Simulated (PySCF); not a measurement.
Identify the unknown among the candidates.

All candidates are C4H9NO2Si2.

* 13C NMR: chemical shifts (computed TMS as zero) by class: 124.0 (2 C), 117.5 (2 C) ppm [GIAO PBE0/pcSseg-1]
* NMR, other nuclei: isotropic shieldings of nuclei other than C and H, by class: 81 (1 N), 281 (1 O), 286 (1 O), 392 (1 Si), 410 (1 Si) ppm [GIAO PBE0/pcSseg-1]
* 1H NMR: chemical shifts (computed TMS as zero) by class: 6.86 (2 H), 6.63 (2 H), 5.24 (3 H), 5.13 (1 H), 2.50 (1 H) ppm [GIAO PBE0/pcSseg-1]
* Dipole: 2.57 D [PBE0/pcSseg-1]
* Rotational structure: rotational constants A, B, C: 1.927, 0.823, 0.616 GHz [GFN2-xTB]

The electronic properties come from PySCF, for the isolated species, density fitting. Levels stand in brackets. Isolated species at its GFN2-xTB geometry (one conformer only). GFN2-xTB frequencies show an imaginary mode (21i cm⁻¹), so this geometry is no minimum at that level. NMR classes are plain means over equivalent atoms (diastereotopic ones count apart unless rotation or inversion swaps them), as if these changed places fast.

**Question.** Which candidate is it?
A. `O[Si@H](O[SiH3])n1cccc1`
B. `C[SiH2]c1nocc1O[SiH3]`
C. `C/N=C\[C@H]1[SiH2]O[SiH2]C1=O`
D. `O=C(O)C#CCN([SiH3])[SiH3]`
E. `C=CO[Si@](O)([SiH3])CC#N`

**Answer.** A. It is `O[Si@H](O[SiH3])n1cccc1`. Numbering: `[OH:1][Si@H:2]([O:3][SiH3:4])[n:5]1[cH:6][cH:7][cH:8][cH:9]1`. Its formula, C4H9NO2Si2, gives 3 degrees of unsaturation: 1 ring and 2 π bonds in the structure found (Kekulé form). 4 carbons fall into 2 classes; from least to most shielded: aromatic CH next to a ring nitrogen [C6/C9] (124.0 ppm, 2 C, up to 4.3 ppm apart in this geometry), aromatic CH carbon [C7/C8] (117.5 ppm, 2 C). Hydrogen classes from least to most shielded: 2 H on 2 like atoms (aromatic CH next to a ring nitrogen), C6/C9 (6.86 ppm), 2 H on 2 aromatic CH carbons, C7/C8 (6.63 ppm), 3 H on an oxygen-bound silicon, Si4 (5.24 ppm), 1 H on an oxygen-bound silicon, Si2 (5.13 ppm), 1 H on a silanol oxygen, O1 (2.50 ppm). The other shieldings belong to: 81 ppm, pyrrole-type nitrogen [N5]; 281 ppm, silanol oxygen [O1]; 286 ppm, siloxane oxygen [O3]; 392 ppm, oxygen-bound silicon [Si4]; 410 ppm, oxygen-bound silicon [Si2]. The optimised geometry has point group C1 and is an asymmetric top.

The others, at the same levels:
- `C=CO[Si@](O)([SiH3])CC#N` fails: it has 4 carbon classes against 2; its computed 13C shifts are 155.2 (1 C), 121.5 (1 C), 99.2 (1 C), 7.6 (1 C) ppm, 1H shifts are 6.63 (1 H), 4.89 (1 H), 4.57 (1 H), 3.80 (1 H), 3.43 (3 H), 1.66 (1 H), 1.39 (1 H) ppm and rotational constant A is 1.436 GHz (against 1.927 GHz).
- `C/N=C\[C@H]1[SiH2]O[SiH2]C1=O` fails: it has 4 carbon classes against 2; its computed 13C shifts are 246.5 (1 C), 159.1 (1 C), 58.6 (1 C), 41.4 (1 C) ppm, 1H shifts are 8.05 (1 H), 5.52 (1 H), 5.28 (1 H), 5.23 (1 H), 4.75 (1 H), 3.33 (3 H), 3.12 (1 H) ppm and rotational constant A is 1.845 GHz (against 1.927 GHz).
- `C[SiH2]c1nocc1O[SiH3]` fails: it has 4 carbon classes against 2; its computed 13C shifts are 155.5 (1 C), 153.9 (1 C), 145.2 (1 C), -9.6 (1 C) ppm, 1H shifts are 8.33 (1 H), 5.12 (3 H), 4.84 (2 H), 0.59 (3 H) ppm and smallest rotational constant is 0.531 GHz (against 0.616 GHz).
- `O=C(O)C#CCN([SiH3])[SiH3]` fails: it has 4 carbon classes against 2; its computed 13C shifts are 158.5 (1 C), 94.4 (1 C), 82.0 (1 C), 42.4 (1 C) ppm, 1H shifts are 6.33 (1 H), 4.77 (6 H), 3.92 (2 H) ppm and smallest rotational constant is 0.471 GHz (against 0.616 GHz).

Each candidate is one conformer, not necessarily the lowest. The conformers computed, where there is a choice (atom-mapped SMILES and torsion angles):
- `[OH:1][Si@H:2]([O:3][SiH3:4])[n:5]1[cH:6][cH:7][cH:8][cH:9]1`: O1–Si2–O3–Si4 -110°, O1–Si2–N5–C6 -28°, H–O1–Si2–O3 -48°
- `[CH2:1]=[CH:2][O:3][Si@:4]([OH:5])([SiH3:6])[CH2:7][C:8]#[N:9]`: C1–C2–O3–Si4 -7°, C2–O3–Si4–O5 61°, O3–Si4–C7–C8 -87°, H–O5–Si4–O3 63°
- `[CH3:1][SiH2:2][c:3]1[n:4][o:5][cH:6][c:7]1[O:8][SiH3:9]`: C1–Si2–C3–N4 0°, C6–C7–O8–Si9 0°
- `[O:1]=[C:2]([OH:3])[C:4]#[C:5][CH2:6][N:7]([SiH3:8])[SiH3:9]`: C5–C6–N7–Si8 81°, H–O3–C2–O1 0°

The conformers of `C/N=C\[C@H]1[SiH2]O[SiH2]C1=O` aren't listed.

Cost: 5 timed runs behind this (PBE0/pcSseg-1 NMR shielding; inputs of 18 atoms) took 30 to 79 s of wall time each (median 77 s), on one thread of various Arm Neoverse and Intel Xeon processors. The hosts were shared with other jobs, which can slow a run.
